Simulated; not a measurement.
Reactions of CH$_{6}$B$_{2}$O (`BB(C)O`).

Program: an electronic-structure code. Geometries: PBE0-D4/def2-TZVP. ΔE: electronic, gas phase. CBS: MP2 limit from def2 TZ/QZ plus the TZ coupled-cluster correction, frozen cores. This one scheme is used for every species. Functionals use def2-TZVPP. For Br, Ge, Mg outer-core shells are correlated without core-valence functions, which leaves a few kJ/mol of doubt a bond. Scalar relativity is left out up to krypton. Each species was taken in one conformer, which may not be the lowest. Close contacts that the SMILES don't draw, and that count in the energies: Br···B 2.28 Å in `BC(F)Br`.

```csv
reaction,CCSD(T)/CBS(def2) (kJ/mol)
`BB(C)O` + `C=C(O)[SiH3]` → `BOC(=C)[SiH3]` + `CBO`,-175
`BB(C)O` + CH₃SH → `CSB(C)O` + BH₃,-99
`BB(C)O` + `[CH2]1[NH][AlH]1` → `B[N]1[CH2][AlH]1` + `CBO`,-171
`BB(C)O` + `[OH][Mg][O][SiH3]` → `C[O][Mg][O][SiH3]` + `BBO`,104
`BB(C)O` + `NCSS` → `CNCSS` + `BBO`,?
`BB(C)O` + H₂O → `CB(O)O` + BH₃,-145
`BB(C)O` + `S[CH2][GeH3]` → `BS[CH2][GeH3]` + `CBO`,?
`BB(C)O` + `FCBr` → `BC(F)Br` + `CBO`,-57
`BB(C)O` + `C[NH][GeH3]` → `B[N](C)[GeH3]` + `CBO`,-191
`BB(C)O` + `C=CF` → `CB(O)/C=C/F` + BH₃,?
```

Fill in the missing values. (An estimate is asked.)

The program gave: `BB(C)O` + `NCSS` → `CNCSS` + `BBO`: +71.4 kJ/mol; `BB(C)O` + `S[CH2][GeH3]` → `BS[CH2][GeH3]` + `CBO`: -140.9 kJ/mol; `BB(C)O` + `C=CF` → `CB(O)/C=C/F` + BH₃: -53.1 kJ/mol.

Largest T1 diagnostic: 0.015, for `[CH2]1[NH][AlH]1`.

Wall times of runs on species here (3 to 12 atoms): PBE0-D4/def2-TZVPP single point (24 runs), 0.2 to 4.4 s each on 2 to 4 threads; PBE0-D4/def2-TZVP vibrational analysis (20 runs), 0.8 s to 3.3 min each on 2 to 4 threads, plus one NVIDIA H100 GPU for one of the runs. They ran on various AMD EPYC, Arm Neoverse and Intel Xeon processors (where recorded). Some hosts and some GPUs were shared with other jobs. The program was a development build.
